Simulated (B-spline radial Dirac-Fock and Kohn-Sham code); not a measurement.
# X-ray scattering factor of Ra⁷⁸⁺

System: Ra⁷⁸⁺, [He] 2s2 2p6.

Model: relativistic Hartree-Fock (Dirac-Fock) wave functions, averaged over the configuration. Program: an atomic code on a B-spline grid. f₀ is the Fourier transform of the spherical electron density, S the Waller-Hartree incoherent function, and s = sin θ/λ. The electron scattering factor follows from the Mott-Bethe formula f_e = 0.023934 Å⁻¹·(Z − f₀)/s².

| s (Å⁻¹) | f₀ | S | f_e (Å) |
| --- | --- | --- | --- |
| 0 | 10.000 | 0.000 | – |
| 0.05 | 9.999 | 0.001 | 746.746 |
| 0.1 | 9.998 | 0.003 | 186.691 |
| 0.15 | 9.995 | 0.006 | 82.977 |
| 0.2 | 9.991 | 0.011 | 46.677 |
| 0.25 | 9.986 | 0.017 | 29.875 |
| 0.3 | 9.979 | 0.024 | 20.748 |
| 0.35 | 9.972 | 0.033 | 15.245 |
| 0.4 | 9.963 | 0.043 | 11.673 |
| 0.45 | 9.954 | 0.055 | 9.225 |
| 0.5 | 9.943 | 0.068 | 7.473 |
| 0.6 | 9.918 | 0.097 | 5.191 |
| 0.7 | 9.888 | 0.132 | 3.815 |
| 0.8 | 9.854 | 0.171 | 2.922 |
| 0.9 | 9.816 | 0.216 | 2.310 |
| 1 | 9.774 | 0.266 | 1.872 |
| 1.1 | 9.727 | 0.320 | 1.548 |
| 1.2 | 9.677 | 0.379 | 1.302 |
| 1.4 | 9.564 | 0.510 | 0.958 |
| 1.6 | 9.435 | 0.658 | 0.735 |
| 1.8 | 9.293 | 0.821 | 0.581 |
| 2 | 9.137 | 0.998 | 0.472 |
| 2.5 | 8.698 | 1.489 | 0.304 |
| 3 | 8.200 | 2.031 | 0.212 |
| 3.5 | 7.664 | 2.601 | 0.157 |
| 4 | 7.107 | 3.177 | 0.121 |
| 5 | 5.994 | 4.284 | 0.079 |
| 6 | 4.965 | 5.259 | 0.055 |

f₀ starts at the number of electrons, 10, and has fallen to half at s ≈ 5.97 Å⁻¹. The sum of ⟨r²⟩ over the electrons is 0.03117 bohr². For an ion f_e diverges as s goes to zero, because of the net charge.

Values without a named source are computed, but for edge energies of neutral atoms, which are taken from tables.
